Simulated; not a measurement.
Two isomers of C2H6NOSb: A = `N[CH2][SbH][CH]=O`, B = `[CH3][Sb]1[NH]C[O]1`.

Computed with an electronic-structure code on PBE0-D4/def2-TZVP structures; ΔE is electronic, products minus reactants. CCSD(T)/CBS adds triple-zeta CCSD(T) − MP2 to the extrapolated MP2 energy (def2 sets, frozen cores). Functionals use def2-TZVPP. def2 core potentials past Kr. For Sb outer-core shells are correlated without core-valence functions, which leaves a few kJ/mol of doubt a bond. Each species was taken in one conformer, which may not be the lowest.

Problem. Which is lower in electronic energy at CCSD(T)/CBS, and by how much? (An estimate is asked.)

Solution. The calculation gave: B, by 21.5 kcal/mol.

Problem. Give E(B) − E(A) in kcal/mol with r2SCAN-D4, PBE-D4, CCSD/def2-TZVPP, MP2/def2-TZVPP, CCSD(T)/def2-TZVPP, PBE0-D4, ωB97M-V. (Estimate.)

Solution. Computed: r2SCAN-D4 -18.3, PBE-D4 -15.8, CCSD/def2-TZVPP -18.6, MP2/def2-TZVPP -21.6, CCSD(T)/def2-TZVPP -18.5, PBE0-D4 -18.4, ωB97M-V -19.2. None reverses the order clearly.

Largest T1 diagnostic: 0.015.

In def2-TZVPP, CCSD(T) changes the Hartree–Fock value by −2.4 kcal/mol (the triples alone add +0.1 kcal/mol) and MP2 changes it by −5.5 kcal/mol. From PBE to PBE0 (25 % exact exchange), in def2-TZVPP and without D4, E(B) − E(A) moves by −2.6 kcal/mol.

Wall times of runs on species here (11 atoms): PBE-D4/def2-TZVPP single point (2 runs), 2.4 to 2.9 s each; r2SCAN-D4/def2-TZVPP single point (2 runs), 4.5 to 5.5 s each; wB97M-V/def2-TZVPP single point (2 runs), 11 to 14 s each; CCSD(T)/def2-TZVPP single point (2 runs), 4.4 to 5.8 min each. They ran on 4 threads of Arm Neoverse V1 or Arm Neoverse V2. The hosts were shared with other jobs. The program was a development build.
